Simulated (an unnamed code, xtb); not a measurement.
One start relaxed at several levels (xtb for GFN2-xTB, else the unnamed code in def2-SVP; the unnamed code runs restricted): [CH2Cl5Si2]+ (intended: bonds 5 Cl–Si, 2 C–H, 2 C–Si), torsions set: Cl1-Si2-C4-Si5 = -60 deg, Si2-C4-Si5-Cl6 = -60 deg.

```xyz
10

Cl    -0.1772     2.2521    -1.9410
Si    -1.0192     1.4347    -0.3773
Cl    -2.8933     1.8201    -0.0162
C      0.0067     0.3020     0.7027
Si     0.8076    -1.3317    -0.0889
Cl    -0.7349    -2.4198    -0.7628
Cl     1.8156    -2.2372     1.3679
Cl     1.9710    -0.6805    -1.5846
H      0.8207     0.8826     1.1447
H     -0.5971    -0.0222     1.5553
```
Charge +1, spin multiplicity 1.

PBE started from a stationary point reached with GFN2-xTB; B3LYP (VWN5) started from a stationary point reached with GFN2-xTB. Bonds are judged by distance (1.2 times the sum of covalent radii, 1.32 for bridging hydrogen, 1.5 where pieces are held stiffly; atoms across a flat four-ring of two O, N, S or halogen bridges, and doubly bridged s-block atoms, are not joined).

```json
[
 {"level": "GFN2-xTB", "first stationary point": "very flat minimum (lowest mode 10 cm⁻¹; its symmetry is not resolved)", "lowering from it (kcal/mol)": "0.0", "final structure": "same bonds", "point group": "C1", "Cl–Si bonds (Å)": "1.950 to 2.006", "C–Si bonds (Å)": "1.863 to 1.990", "C–H bonds (Å)": "1.092", "lowest mode (cm⁻¹)": "10", "rough cost (core-s, shared machine)": "-"},
 {"level": "PBE", "first stationary point": "very flat minimum (lowest mode 19 cm⁻¹; its symmetry is not resolved)", "lowering from it (kcal/mol)": "0.0", "final structure": "Cl[Si]1(Cl)C[Si](Cl)(Cl)[Cl+]1", "point group": "C2v", "Cl–Si bonds (Å)": "2.018 to 2.287", "C–Si bonds (Å)": "1.875", "C–H bonds (Å)": "1.111", "lowest mode (cm⁻¹)": "19", "rough cost (core-s, shared machine)": "400 (from a pre-relaxed start)"},
 {"level": "B3LYP (VWN5)", "first stationary point": "minimum", "lowering from it (kcal/mol)": "0.0", "final structure": "Cl[Si]1(Cl)C[Si](Cl)(Cl)[Cl+]1", "point group": "C2v", "Cl–Si bonds (Å)": "(withheld)", "C–Si bonds (Å)": "(withheld)", "C–H bonds (Å)": "(withheld)", "lowest mode (cm⁻¹)": "21", "rough cost (core-s, shared machine)": "700 (from a pre-relaxed start)"}
]
```

**Question.** Estimate the withheld B3LYP (VWN5) entries.

**Answer.** 
- B3LYP (VWN5), Cl–Si bonds (Å): 2.013 to 2.289
- B3LYP (VWN5), C–Si bonds (Å): 1.872
- B3LYP (VWN5), C–H bonds (Å): 1.103

GFN2-xTB: Another start of this set ends 0.48 kcal/mol lower at this level (Cl[Si]1(Cl)C[Si](Cl)(Cl)[Cl+]1; C2v).
